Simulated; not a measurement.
Values are calculated unless marked as measured or tabulated.
Species: Lr3+. Configuration: [Rn] 5f14 (the NIST ground configuration). Code: a radial shooting solver on a logarithmic mesh with Libxc functionals. Model: non-relativistic Kohn-Sham, Slater X-alpha with alpha = 0.773, spin-polarised, spherical densities, point nucleus; relativity is left out, which matters for an element this heavy.

Normalised radial functions P(r) = r R(r), r in bohr:

r	5f
0.00102	0.0000
0.001361	0.0000
0.00183	0.0000
0.00246	0.0000
0.003281	0.0000
0.004412	0.0000
0.005931	0.0000
0.007911	0.0001
0.01064	0.0003
0.0143	0.0009
0.01907	0.0026
0.02564	0.0073
0.03448	0.0194
0.04598	0.0470
0.06182	0.1071
0.08312	0.2187
0.1109	0.3817
0.149	0.5604
0.2004	0.6244
0.2673	0.4228
0.3593	-0.0984
0.4831	-0.7305
0.6444	-1.1119
0.8663	-1.0899
1.165	-0.7874
1.553	-0.4497
2.089	-0.1957
2.808	-0.0617
3.745	-0.0132
5.035	-0.0015

5f: eigenvalue -49.083 eV, 1 radial node at r = 0.343 bohr, <r> = 0.909 bohr, 90 % of the charge inside 1.41 bohr.

Cost: the run behind this took 0.33 s on one thread (processor not recorded).
